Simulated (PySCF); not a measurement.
# Removing the step error of a finite difference

System: H6N2Si (SMILES N[SiH2]N), singlet, at a GFN2-xTB geometry, atoms displaced at random by about 0.03 Å a coordinate. Level: HF/STO-3G, gradient run with PySCF. Sums are taken with unrounded values, so a last digit can differ.

Central differences of the energy along x of atom 1 gave a gradient component of -0.005722 Eh/bohr at step 0.05 and -0.003205 Eh/bohr at step 0.2 (atomic units).

Q: Extrapolate to zero step.

A: The leading error of a symmetric difference goes as h², so A(h) = A0 + c h². Then c = (-0.003205 - (-0.005722))/(0.2² - 0.05²) = 0.0671 (atomic units) and A0 = -0.005722 - c × 0.05² = -0.005889 Eh/bohr. The analytic value from the same program and level is -0.005887 Eh/bohr: the smaller step missed it by 0.000165, the extrapolation by -0.000002.
